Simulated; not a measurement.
An input meant for the cluster Cd2S2 (charge 0, singlet; atoms displaced at random, 0.03 Å in each coordinate).

```yaml
crystal:
  periodic: [false, false, false]
  atoms:
    - {symbol: Cd, position_ang: [0.507320, 1.908902, -1.188779]}
    - {symbol: Cd, position_ang: [-0.535646, -1.852505, 1.224138]}
    - {symbol: S, position_ang: [0.156286, 0.611195, 0.962066]}
    - {symbol: S, position_ang: [-0.149712, -0.609905, -0.915883]}
basis:
  gaussian: {orbitals: def2-TZVPD, fitting: {mean_field: cc-pVTZ-jkfit}}
hamiltonian: {xc: {name: PBE0}, dispersion: d4}
scf: {lower_state_search: light}
```

```sh
$ dft run in.yaml --threads 2 --pin off --events-out ev --progress --plain --max-ram 4352MiB
```

It prints (some lines left out):

```
Functional definition: PBE0
Error: [file] the basis set cc-pVTZ-JKFIT has no functions for Cd
```

In the def2 sets Cd takes a core potential; there is no spin–orbit coupling.

Cost: the calculation behind this (4 atoms in its input) lasted 0.05 s of wall time on 2 threads of Arm Neoverse V1. The host was shared, so the time is rough. The program was a development build.
